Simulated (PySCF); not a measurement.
Al(Cl)(OH)2(OH2) (AlClH4O3), SMILES O.[OH][Al]([OH])[Cl] (of its parts, which are bonded in the computed structure), neutral, multiplicity 1.

The structure is a stationary point at B3LYP-D3(BJ)/def2-SVP. The structure was generated by enumeration; whether it is a known compound was not checked. One conformer was computed; it need not be the lowest.

Computed with B3LYP/def2-TZVP (PySCF).

Symmetry labels are those of the subgroup Cs that the program uses (full group Cs).

List the valence orbital energies around the gap with their symmetry. (The exact figures need the calculation; the answer reports its results.)


```
orbital  symmetry  energy (eV)
-------  --------  -----------
HOMO−7         A'       -11.54
HOMO−6         A'       -10.44
HOMO−5         A"        -9.26
HOMO−4         A'        -9.18
HOMO−3         A'        -8.63
HOMO−2         A"        -8.42
HOMO−1         A'        -8.34
HOMO           A"        -8.00
LUMO           A'        -0.61
LUMO+1         A'         0.63
LUMO+2         A"         1.18
LUMO+3         A"         1.95
```
